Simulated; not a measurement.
Species: Po XXXVIII. Configuration: [Kr] 4d10 4f1.

All-electron calculation, Dirac Kohn-Sham, PBEsol, spin-unpolarised, spherical densities, point nucleus; open shells are shared between the two j in proportion to 2j + 1. Program: a radial shooting solver on a logarithmic mesh with Libxc functionals.

Energy parts (eV):
part                       energy
total                  -584136.14
kinetic                 690206.32
electron-nucleus      -1411786.90
Hartree                 146694.60
exchange-correlation     -9250.16

Orbitals (lengths in bohr, moments of r in powers of bohr):
| orbital | occ. | eigenvalue (eV) | <r^4> | <r> | <1/r> |
|---|---|---|---|---|---|
| 1s1/2 | 2 | -94580.54 | 3.133e-07 | 0.01553 | 105.4 |
| 2s1/2 | 2 | -18286.73 | 0.00004448 | 0.06467 | 26.15 |
| 2p1/2 | 2 | -17632.84 | 0.00002609 | 0.05293 | 26.07 |
| 2p3/2 | 4 | -15178.32 | 0.00004332 | 0.06211 | 20.51 |
| 3s1/2 | 2 | -5567.040 | 0.001559 | 0.1673 | 9.628 |
| 3p1/2 | 2 | -5274.802 | 0.001343 | 0.1580 | 9.528 |
| 3p3/2 | 4 | -4716.839 | 0.001926 | 0.1742 | 8.080 |
| 3d3/2 | 4 | -4243.904 | 0.001245 | 0.1511 | 7.964 |
| 3d5/2 | 6 | -4126.153 | 0.001384 | 0.1559 | 7.648 |
| 4s1/2 | 2 | -2302.800 | 0.02646 | 0.3490 | 4.386 |
| 4p1/2 | 2 | -2174.630 | 0.02649 | 0.3462 | 4.297 |
| 4p3/2 | 4 | -2010.468 | 0.03521 | 0.3730 | 3.807 |
| 4d3/2 | 4 | -1805.422 | 0.03405 | 0.3638 | 3.672 |
| 4d5/2 | 6 | -1771.965 | 0.03673 | 0.3714 | 3.566 |
| 4f5/2 | 0.428571 | -1521.640 | 0.02903 | 0.3441 | 3.366 |
| 4f7/2 | 0.571429 | -1512.156 | 0.02996 | 0.3474 | 3.328 |

The highest occupied level is 4f7/2 at -1512.2 eV. The density falls to 0.001 e/bohr^3 at r = 1.04 bohr. For comparison, the ionisation energy in NIST's Atomic Spectra Database is 1570 eV (theoretical). In exact Kohn-Sham theory the highest level is minus the ionisation energy; the functional's error, spin-orbit coupling or QED terms that a run lacks, the filling of open shells and the uncertainty of a tabulated value can all part the two. Summed over all electrons, <r^2> = 3.444 bohr^2, which gives a Langevin (diamagnetic) susceptibility term of -2.73 x 10^-6 cm^3/mol.

Beside tabulated values, note that spin-unpolarised runs miss the spin-polarisation part of the exchange energy of open shells.

Run time: the run behind this took 0.16 s on one thread (processor not recorded).
